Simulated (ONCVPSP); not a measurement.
**Varying the ONCV potential for nobelium (No)**

Base potential:

nobelium, optimised norm-conserving Vanderbilt (ONCV), made with ONCVPSP 4.0.1 (PBE, scalar-relativistic). Core [Xe] 4f14 5d10 6s2, reference 5f14 6p6 7s2. Waves: 7s: rc 2.60 bohr, ncon 4, nbas 8, qcut 2.1 1/bohr, 2 projectors, debl 1.4 Ha; 6p: rc 1.65 bohr, ncon 3, nbas 7, qcut 4.7 1/bohr, 3 projectors, debl 1.4 Ha; d scattering state at 0.03 Ha: rc 2.45 bohr, ncon 4, nbas 7, qcut 3.8 1/bohr, 1 projector; 5f: rc 1.35 bohr, ncon 4, nbas 9, qcut 13 1/bohr, local. Local part: the f channel. Core correction: none.

In the d channel the program set the typed energies aside and used 0.050 Ha.

All-electron outer shells of the reference configuration (PBE, scalar-relativistic, ld1.x):

```tsv
shell	level (eV)	outermost node (bohr)	outermost maximum (bohr)
6p	-25.60	0.73	1.35
5f	-5.78	0.36	0.79
7s	-4.13	1.45	3.12
```

Cutoffs, loose and tight: the cutoffs (Ha) at which the residual kinetic energy of the hardest occupied pseudo-wave falls to 1 and 0.1 mHa per electron. They do not see the model core or the augmentation charge, which bear on the density cutoff. Test errors are all-electron minus pseudo excitation energies from the reference, over the configurations 5f14 6p6 7s1; 5f14 6p6 7s0; 5f13 6p6 7s0; 5f14 6p6 7s0 7p1. A dash means not determined; rows that change the core or the reference have their own tests.

A true bound ghost makes a file unfit for plane-wave use even where its test errors are small: the radial tests pick states by their node count and pass the ghost by.

| change | outcome | cutoff, loose | cutoff, tight | bound ghosts | GHOST(+) flags above zero | largest test error (meV) |
| --- | --- | --- | --- | --- | --- | --- |
| base | generated, projector energies reset by the program | 67 Ha | 76 Ha | s, d | p | +167 |
| s: qcut 1.4; p: qcut 3.1; d: qcut 2.5; f: qcut 8.7 | generated, projector energies reset by the program | 182 Ha | 223 Ha | s | p, d | +130 |
| p: qcut 4.8; d: qcut 3.9; f: qcut 13.3 | generated, projector energies reset by the program | 68 Ha | 76 Ha | s, d | p | +166 |
| s: qcut 2.3; p: qcut 5.2; d: qcut 4.2; f: qcut 14.3 | failed: ERROR pspot: first pseudo wave function has node, program will stop | – | – | – | – | – |
| s: qcut 2.4; p: qcut 5.5; d: qcut 4.4; f: qcut 15.1 | failed: ERROR pspot: first pseudo wave function has node, program will stop | – | – | – | – | – |
| s: qcut 2.7; p: qcut 6; d: qcut 4.8; f: qcut 16.5 | failed: ERROR pspot: first pseudo wave function has node, program will stop | – | – | – | – | – |
| s: qcut 2.8; p: qcut 6.3; d: qcut 5.1; f: qcut 17.6 | failed: ERROR pspot: first pseudo wave function has node, program will stop | – | – | – | – | – |
| s: qcut 3.1; p: qcut 6.8; d: qcut 5.5; f: qcut 18.9 | failed: ERROR pspot: first pseudo wave function has node, program will stop | – | – | – | – | – |

Q: What comes out with this change to the base: s: qcut 2; p: qcut 4.4; d: qcut 3.5; f: qcut 12.1?

A: outcome: generated, projector energies reset by the program; cutoff, loose: 62 Ha; cutoff, tight: 81 Ha; bound ghosts: s, d; GHOST(+) flags above zero: p; largest test error (meV): +164.

Q: What comes out with this change to the base: s: qcut 1.8; p: qcut 3.9; d: qcut 3.2; f: qcut 10.8?

A: outcome: generated, projector energies reset by the program; cutoff, loose: 55 Ha; cutoff, tight: 125 Ha; bound ghosts: s; GHOST(+) flags above zero: p, d; largest test error (meV): +154.

Q: What comes out with this change to the base: s: qcut 1.6; p: qcut 3.5; d: qcut 2.8; f: qcut 9.6?

A: outcome: generated, projector energies reset by the program; cutoff, loose: 121 Ha; cutoff, tight: 193 Ha; bound ghosts: s; GHOST(+) flags above zero: p, d; largest test error (meV): +142.

Cost: 10 timed runs behind this (5 unconverged or failed) lasted 0.61 to 6.6 s of wall time each (median 3.5 s), on one thread (processor not recorded).
